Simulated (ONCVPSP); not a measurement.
PBE ONCV dataset for Tb, scalar-relativistic all-electron reference.

The input file (ONCVPSP 4.0.1):

```
# ATOM AND REFERENCE CONFIGURATION
# atsym  z   nc   nv     iexc    psfile
  Tb 65.00    9    5        4      upf
#
#   n    l    f
    1    0    2.00
    2    0    2.00
    2    1    6.00
    3    0    2.00
    3    1    6.00
    3    2   10.00
    4    0    2.00
    4    1    6.00
    4    2   10.00
    4    3    8.50
    5    0    2.00
    5    1    6.00
    5    2    0.50
    6    0    2.00
#
# PSEUDOPOTENTIAL AND OPTIMIZATION
# lmax
    3
#
#   l,   rc,      ep,       ncon, nbas, qcut
    0    2.20    0.00    4    8    4.70
    1    1.75    0.00    5    8    5.20
    2    2.15    0.00    3    6    4.00
    3    0.75    0.00    4    9   24.00
#
# LOCAL POTENTIAL
# lloc, lpopt,  rc(5),   dvloc0
    4    5    0.60    0.00
#
# VANDERBILT-KLEINMAN-BYLANDER PROJECTORs
# l, nproj, debl
    0    2    1.30
    1    3    1.70
    2    2    0.90
    3    2    3.80
#
# MODEL CORE CHARGE
# icmod, fcfact, rcfact
    2    0.55    0.70
#
# LOG DERIVATIVE ANALYSIS
# epsh1, epsh2, depsh
   -3.00    5.00    0.02
#
# OUTPUT GRID
# rlmax, drl
    6.00    0.01
#
# TEST CONFIGURATIONS
# ncnf
    4
# nvcnf
#   n    l    f
    5
    4    3    9.00
    5    0    2.00
    5    1    6.00
    5    2    0.00
    6    0    2.00
#
    5
    4    3    9.00
    5    0    2.00
    5    1    6.00
    5    2    0.00
    6    0    1.00
#
    5
    4    3    9.00
    5    0    2.00
    5    1    6.00
    5    2    0.00
    6    0    0.00
#
    5
    4    3    8.00
    5    0    2.00
    5    1    6.00
    5    2    0.00
    6    0    0.00
#
```

Command:

```bash
oncvpsp.x < Tb.dat > Tb.out
```

Output (shortened: citation, most of the input echo, consistency checks and plot data are left out):

```
[... start of the log left out ...]

   4   3       -0.216693       -0.164136    869.24

 Testing for highly-localized positive-energy ghosts
       l    <radius>/rc     E Basis Diag.   E Cutoff

       0        0.556461        1.108632     54.21  WARNING - GHOST(+)

       2        0.193338        0.550403     39.30  WARNING - GHOST(+)

Test configuration 0

   n   l     f        eae           eps        diff
   1   0  2.0000-1906.01668464
   2   0  2.0000 -316.05767791
   2   1  6.0000 -280.83518290
   3   0  2.0000  -70.20811253
   3   1  6.0000  -59.34789272
   3   2 10.0000  -45.20611818
   4   0  2.0000  -14.00802847
   4   1  6.0000  -10.43104494
   4   2 10.0000   -5.52290174
   4   3  8.5000   -0.21696794   -0.21669328    2.75D-04
   5   0  2.0000   -1.81553940   -1.81553855    8.50D-07
   5   1  6.0000   -0.97007013   -0.97007563   -5.50D-06
   5   2  0.5000   -0.06901713   -0.06903386   -1.67D-05
   6   0  2.0000   -0.14650252   -0.14650135    1.17D-06

    Total energies and differences
      AE_ref= -1.17088878D+04  AE_tst= -1.17088878D+04  dif=  0.00D+00
      PS_ref= -1.29990017D+02  PS_tst= -1.29990017D+02  dif= -4.55D-13
      PSP excitation error=  4.55D-13

Test configuration 1

sratom123: lschfb convergence ERROR n,l,iter=   4   3   4
```

The run stopped because the all-electron bound-state solver failed for one shell.

The run took about 3.6 s on one core of a shared server CPU.
